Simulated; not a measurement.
All-electron atom: Tm+ in [Xe] 4f(5/2: 6, 7/2: 6) 6s2 (not the ground configuration). Method: Dirac Kohn-Sham, PBE, spin-unpolarised, spherical densities, finite nucleus; Fermi nuclear charge, rms radius 5.2256 fm; computed with a radial shooting solver on a logarithmic mesh with Libxc functionals.

X-ray form factor f0, the Fourier transform of the density (f0(0) = 68):

sin(theta)/lambda (1/angstrom),f0 (electrons)
0.05,66.975
0.1,64.409
0.15,61.190
0.2,57.821
0.25,54.441
0.3,51.112
0.4,44.897
0.5,39.571
0.6,35.112
0.8,28.121
1,23.076
1.25,18.921
1.5,16.333
2,12.843

The calculation behind this took 0.15 s of wall time on one thread (processor not recorded).
